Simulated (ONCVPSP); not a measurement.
**Cutoff test, Ti, ONCV**

Ti (Z = 22), optimised norm-conserving Vanderbilt (ONCV), made with ONCVPSP 4.0.1 (PBEsol, scalar-relativistic). Core [Ne], reference 3s2 3p6 3d2 4s1.75 4p0.25. Waves: 3s+4s: rc 1.45 bohr, ncon 4, nbas 7, qcut 6.3 1/bohr, 3 projectors, debl 2.6 Ha; 3p+4p: rc 1.40 bohr, ncon 4, nbas 8, qcut 9.8 1/bohr, 2 projectors; 3d: rc 2.40 bohr, ncon 4, nbas 8, qcut 6.5 1/bohr, 2 projectors, debl 1.8 Ha. Local part: polynomial inside 1.05 bohr (lpopt 5, dvloc0 2 Ha). Core correction: Teter function, fcfact 4, rcfact 1.6.

Question: For each optimised wave give the share of its norm inside rc, the residual kinetic energy above qcut (Ha) and the cutoffs (Ha) for errors of 10, 1, 0.1 and 0.01 mHa per electron.

Answer:

| wave | norm inside rc | residual KE | 10 mHa | 1 mHa | 0.1 mHa | 0.01 mHa |
| --- | --- | --- | --- | --- | --- | --- |
| 3s | 0.880 | 5.7e-04 | 12.7 | 18.6 | 51.1 | 63.9 |
| 4s | 0.035 | 1.8e-04 | 4.6 | 15.5 | 21.6 | 57.9 |
| s projector 3 | 0.058 | 1.2e-03 | 12.9 | 20.4 | 38.1 | 68.5 |
| 3p | 0.791 | 8.9e-08 | 15.2 | 19.5 | 23.2 | 33.8 |
| 4p | 0.020 | 1.8e-08 | 9.0 | 14.2 | 18.9 | 23.0 |
| 3d | 0.833 | 3.1e-06 | 13.5 | 16.1 | 18.4 | 20.2 |
| d projector 2 | 0.304 | 1.4e-04 | 15.9 | 18.9 | 23.3 | 51.3 |

The occupied waves need 20 Ha and 51 Ha for 1 and 0.1 mHa. 1 of 4 tests not solved or not reliable.

The ONCVPSP run behind this took 5.6 s of wall time on one thread (processor not recorded).
